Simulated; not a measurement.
Another site gives an ion 1.90 eV lower (`C=CC#[NH+]`) at the level frozen-core CCSD(T)/cc-pVTZ // r2SCAN-D4/def2-TZVP.

Species: C3H4N, SMILES `C[CH+]C#N` (not the most basic site) (charge 1, multiplicity 1), formula C3H4N.

Task: How many basis functions does frozen-core CCSD(T)/cc-pVTZ // r2SCAN-D4/def2-TZVP use, how many core orbitals are frozen, and how many electrons are correlated?

Result: 176 basis functions and 4 frozen orbitals, which leaves 20 correlated electrons. Core time is of the order of seconds.
